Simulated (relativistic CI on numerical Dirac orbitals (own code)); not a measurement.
## Rg XCIX: q coefficients and field-shift factors

These numbers are calculated, not measured: Dirac-Coulomb-Breit CI, KLI orbitals optimised for each configuration, derivatives by finite differences, unscaled Slater integrals, QED left out (own radial code, finite nucleus).

CI space (outside the closed core [Ne]): 3s²3p, 3s²3d, 3s3p², 3p³, 3s3p3d, 3p3d², 3s3d², 3p²3d. Levels of other configurations are missing.

With x = (α/α₀)² − 1 an excitation energy changes as ω = ω₀ + qx; K = 2q/ω₀ is the relative enhancement. Terms are leading LS components, so labels can repeat. The field-shift factor is F = δν/δ⟨r²⟩ for the transition from the lowest level.

Lowest level 3s²3p ²P°1/2.

```csv
Level,ω₀ (cm⁻¹),q (cm⁻¹),F (GHz/fm²)
3s3p² ⁴P1/2,2779223,398600,-259000
3s²3p ²P°3/2,23226529,4.071e+07,-74200
3s3p² ⁴P3/2,25526875,4.095e+07,-323000
3s3p² ²D5/2,25789301,4.095e+07,-330000
3s²3d ²D3/2,25936390,4.094e+07,-225000
3s3p² ²P1/2,26210097,4.1e+07,-331000
3s²3d ²D3/2,26594129,4.107e+07,-186000
3s3p3d ⁴F°3/2,28375836,4.116e+07,-339000
3s3p3d ²F°5/2,28656140,4.121e+07,-330000
3p³ ²P°3/2,28765887,4.134e+07,-476000
3s3p3d ⁴D°1/2,29087344,4.141e+07,-329000
3s3p3d ²P°3/2,29341484,4.148e+07,-429000
3s²3d ²D5/2,30550122,4.558e+07,-72800
3p²3d ²D3/2,31690808,4.166e+07,-586000
3s3p3d ⁴P°5/2,32897756,4.579e+07,-328000
3s3p3d ²F°7/2,33122641,4.582e+07,-328000
3s3p3d ²F°5/2,33272595,4.59e+07,-329000
3s3p3d ²P°3/2,33306125,4.59e+07,-331000
3p²3d ²D5/2,36178092,4.628e+07,-586000
3s3p² ⁴P5/2,48913161,8.176e+07,-402000
3s3p² ²S1/2,49439590,8.18e+07,-403000
3s3p² ²P3/2,49536154,8.177e+07,-403000
3p³ ²D°5/2,51662312,8.199e+07,-489000
```

At this charge energies of transitions that change n are usually good to better than 1 %, and those within a shell (Δn = 0) to a few per cent.

Q: Which transition from the lowest level has the largest |K|?

A: 3s²3p ²P°3/2 at 23226529 cm⁻¹, K = 3.51.
